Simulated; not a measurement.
Reactions of AlH6NSSi (`N[SiH2][S][AlH2]`).

Computed with an electronic-structure code on PBE0-D4/def2-TZVP structures; ΔE is electronic, products minus reactants. CBS: MP2 limit from def2 TZ/QZ plus the TZ coupled-cluster correction, frozen cores. This one scheme is used for every species. Functionals use def2-TZVPP. For Ge outer-core shells are correlated without core-valence functions, which leaves a few kJ/mol of doubt a bond. Scalar relativity is left out up to krypton. Each species was taken in one conformer, which may not be the lowest. Close contacts that the SMILES don't draw, and that count in the energies: Al···F 2.00 Å in `FC[S][AlH2]`; S···Al 2.50 Å in `C[Si](O)([AlH2])S`.

```tsv
reaction	HF/CBS(def2) (kcal/mol)	r2SCAN-D4 (kcal/mol)	PBE-D4 (kcal/mol)	ωB97X-V (kcal/mol)	CCSD(T)/CBS(def2) (kcal/mol)
`N[SiH2][S][AlH2]` + `FCN[SiH2]Cl` → `N[SiH2]N[SiH2]Cl` + `FC[S][AlH2]`	2.1	1.9	4.3	1.5	0.4
`N[SiH2][S][AlH2]` + `FC([SiH3])[SiH2][SiH3]` → `F[CH]([AlH2])[SiH2][SiH3]` + `N[SiH2]S[SiH3]`	16.3	15.6	14.7	15.5	15.7
`N[SiH2][S][AlH2]` + `[SiH3]N[SiH2]O[SiH3]` → `[AlH2][NH][SiH2]O[SiH3]` + `N[SiH2]S[SiH3]`	4.4	3.5	3.2	3.7	3.7
`N[SiH2][S][AlH2]` + `[CH3][GeH2][CH3]` → `[CH3][GeH2][CH2][AlH2]` + `N[SiH2]S`	33.1	29.5	28.4	29.5	29.5
`N[SiH2][S][AlH2]` + `C[NH][AlH2]` → `C[N]([AlH2])[AlH2]` + `N[SiH2]S`	11.3	12.0	12.4	11.2	11.2
`N[SiH2][S][AlH2]` + `BO` → `BO[SiH2]N` + `[AlH2][SH]`	-13.1	-6.2	-3.7	-7.5	-7.2
`N[SiH2][S][AlH2]` + `C=CCF` → `C=C[SiH2][S][AlH2]` + `NCF`	16.3	14.0	12.0	13.6	14.2
`N[SiH2][S][AlH2]` + `C=C[SiH3]` → `C=C[SiH2][AlH2]` + `N[SiH2]S`	32.6	31.6	28.6	31.1	31.9
`N[SiH2][S][AlH2]` + `C=N` → `N=C[SiH2]N` + `[AlH2][SH]`	18.5	19.9	19.5	19.1	19.8
`N[SiH2][S][AlH2]` + `C[Si](O)([AlH2])S` → `C[Si](O)([AlH2])[AlH2]` + `N[SiH2]SS`	61.4	65.9	60.6	63.4	64.0
```

Largest T1 diagnostic: 0.014, for `BO`.

Wall-clock times of runs on species here (5 to 14 atoms): PBE-D4/def2-TZVPP single point (27 runs), 0.75 to 6 s each on 2 to 4 threads, plus one NVIDIA H100 GPU for 2 of the runs; CCSD(T)/def2-TZVPP single point (27 runs), 2.1 s to 8.2 min each on 2 to 4 threads, plus one NVIDIA H100 GPU for 4 of the runs. They ran on various AMD EPYC and Arm Neoverse processors (where recorded). Some hosts and some GPUs were shared, so the times are rough. The program was a development build.
